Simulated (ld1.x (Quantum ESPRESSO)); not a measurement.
# Cf, PAW: configuration errors across variants

ld1.x (Quantum ESPRESSO) 7.5 input, shortened:

```
&input
   title='Cf', zed=98., rel=1, dft='PBE', iswitch=3,
   config='[Rn] 5f10 6d0 7s1.5 7p0.5'
 /
 &inputp
   pseudotype=3, lpaw=.true., tm=.true., lloc=-1, rcloc=1.15,
   nlcc=.true., new_core_ps=.true., rcore=0.85,
   which_augfun='BESSEL', rmatch_augfun=1.10
 /
8
6S  1  0   2.00   0.00  1.65  1.95  0.0
7S  2  0   1.50   0.00  1.65  1.95  0.0
6P  2  1   6.00   0.00  2.15  3.00  0.0
7P  3  1   0.50   0.00  2.15  3.00  0.0
6D  3  2   0.00   0.00  2.80  3.90  0.0
6D  3  2   0.00   3.50  2.80  3.90  0.0
5F  4  3  10.00   0.00  1.30  1.50  0.0
5F  4  3   0.00   3.05  1.30  1.50  0.0
 &test
   configts(1)='5f10 6s2 6p6 6d0 7s1.5 7p0.5'
 /
```

All-electron excitation energies from the reference (eV): (1) 5f10 6s2 6p6 6d0 7s2 7p0 -1.587; (2) 5f10 6s2 6p6 6d0 7s1 7p0 5.006; (3) 5f10 6s2 6p6 6d0 7s0 7p0 17.335; (4) 5f10 6s1 6p6 6d0 7s2 7p0 60.287; (5) 5f10 6s2 6p6 6d0 7s0 7p2 5.215.

On the changes marked as counting shells twice: ld1.x takes every shell without a wave as core, so the model core holds the marked electrons as well and exchange and correlation see them twice. This cancels in the reference configuration, but the file is broken for other ones, and its errors say nothing about a proper core correction.

The overlap operator is not positive definite (basis up to 400 Ry) in “base”, “waves 5f (bound): rcut 0.98, rcutus 1.04 bohr; 5f channel at 3.05 Ry: rcut 0.98, rcutus 1.04 bohr”, “waves 6d (bound): rcut 2.80, rcutus 4.90 bohr; 6d channel at 3.5 Ry: rcut 2.80, rcutus 4.90 bohr”, “core correction Bessel-smoothed model core inside 1.70 bohr”, “waves 6s (bound): rcut 1.22, rcutus 1.30 bohr; 7s (bound): rcut 1.22, rcutus 1.30 bohr”, “augmentation BG, radius 1.50 bohr”, “local potential all-electron potential smoothed inside 2.34 bohr (lloc = -1)”. Such files are unfit for use, however small their errors in these radial tests.

Tests that are not counted but printed errors over 1 eV. “base”: 5f9 6s2 6p6 6d1 7s1 7p0 (solver errors, printed error -4.2 eV); 5f8 6s2 6p6 6d0 7s0 7p0 (solver errors, printed error -2366 eV). “core correction Bessel-smoothed model core inside 1.70 bohr”: 5f9 6s2 6p6 6d1 7s1 7p0 (solver errors, printed error -3.8 eV). “waves 6s (bound): rcut 1.22, rcutus 1.30 bohr; 7s (bound): rcut 1.22, rcutus 1.30 bohr”: 5f9 6s2 6p6 6d1 7s1 7p0 (pseudo-atom not self-consistent, printed error -20.9 eV). “augmentation BG, radius 1.50 bohr”: 5f9 6s2 6p6 6d1 7s1 7p0 (solver errors, printed error -4.2 eV); 5f8 6s2 6p6 6d0 7s0 7p0 (solver errors, printed error -2196 eV).

3 further variants failed, have other tests or another functional or relativity, and are left out.

A true bound ghost makes a file unfit for plane-wave use even where its test errors are small: the radial tests pick states by their node count and pass the ghost by. Where a test does run into it, the solver fails or the error is huge.

The file “type RRKJ; waves now 6s (bound): rc 1.95 bohr; 6p (bound): rc 3.00 bohr; 5f (bound): rc 1.50 bohr; 6d (bound): rc 3.90 bohr; local potential the d channel (7p, 7s counted twice)” misses its own reference levels by 0.7 eV.

Errors AE − PS in meV (a dash: test not solved or not reliable):

```csv
change,(1),(2),(3),(4),(5),bound ghosts
base,-8.6,-14,-18,-167,+126,not determined (overlap not positive)
"waves 5f (bound): rcut 0.98, rcutus 1.04 bohr; 5f channel at 3.05 Ry: rcut 0.98, rcutus 1.04 bohr",-1.2,-5.7,-13,-240,-118,not determined (overlap not positive)
"waves 6d (bound): rcut 2.80, rcutus 4.90 bohr; 6d channel at 3.5 Ry: rcut 2.80, rcutus 4.90 bohr",-8.6,-14,-18,-167,-164,"d (s, p, f not tested, overlap not positive)"
core correction Bessel-smoothed model core inside 1.70 bohr,-8.6,-14,-19,-171,-162,not determined (overlap not positive)
"waves 6s (bound): rcut 1.22, rcutus 1.30 bohr; 7s (bound): rcut 1.22, rcutus 1.30 bohr",-6.4,-10,-16,-221,-137,"s (p, f not tested, overlap not positive)"
"augmentation BG, radius 1.50 bohr",-11,-14,-15,-170,-218,not determined (overlap not positive)
"type RRKJ; waves now 6s (bound): rc 1.95 bohr; 6p (bound): rc 3.00 bohr; 5f (bound): rc 1.50 bohr; 6d (bound): rc 3.90 bohr; local potential the d channel (7p, 7s counted twice)",+307,-605,-2250,+481,-1313,none
local potential all-electron potential smoothed inside 2.34 bohr (lloc = -1),+0.4,-5.7,-14,–,–,not determined (overlap not positive)
```

(1) Give the same row for: local potential all-electron potential smoothed inside 1.55 bohr (lloc = -1).

## Answers

(1) +2.1, -3.8, -9.5, –, –; bound ghosts: not determined (overlap not positive). Its overlap operator is not positive definite in a basis up to 400 Ry (lowest eigenvalue p -0.48), so the file is unfit for use: the generalised eigenproblem breaks down once the basis is large enough, and its test numbers describe a broken file.

Run times: 9 timed runs behind this took 3.3 to 7.8 s of wall time each (median 4.3 s), on one thread (processor not recorded).
